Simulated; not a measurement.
The numbers below are computed, except where a source is named.
Ionisation of Th+, [Rn] 6d1 7s2, to Th2+, [Rn] 5f1 6d1, under several functionals. Scalar-relativistic Kohn-Sham, spin-unpolarised, spherical densities, point nucleus; a radial shooting solver on a logarithmic mesh with Libxc functionals.

functional                          E(Th+) (hartree)  Exc (hartree)  IE (eV)  -e(HOMO) (eV)  <r> HOMO (bohr)  IE error (eV)
XLYP                                     -26449.9062      -455.6818   12.220          9.339            2.862         +0.120
BP86                                     -26450.0799      -455.8763   12.223          9.654            2.851         +0.123
RPBE                                     -26448.0788      -453.8992   11.819          9.473            2.847         -0.281
B86b exchange with PBE correlation       -26449.0643      -454.8702   12.033          9.540            2.850         -0.067
PBE                                      -26447.3855      -453.2014   12.003          9.522            2.849         -0.097
revPBE                                   -26447.8853      -453.7050   11.833          9.480            2.847         -0.267
exchange-only B88                        -26443.7654      -449.5141   11.851          8.619            2.895         -0.249
OLYP                                     -26456.0538      -462.1472   11.196          9.326            2.823         -0.904

NIST Atomic Spectra Database: 12.1 eV (measured). Closest: B86b exchange with PBE correlation. The Delta-SCF values span 1.03 eV, the total energies 12.29 hartree. The highest occupied level is 6d. Spin polarisation and multiplet splitting are left out, so open shells lie too high by an amount that depends on their filling. Spin-orbit splitting is averaged out at the scalar-relativistic level.

Beside tabulated values, note that spin-unpolarised runs miss the spin-polarisation part of the exchange energy of open shells, and scalar-relativistic runs lack spin-orbit coupling.

Cost: 16 timed runs behind this took 0.24 to 0.27 s of wall time each (median 0.26 s), on one thread (processor not recorded).
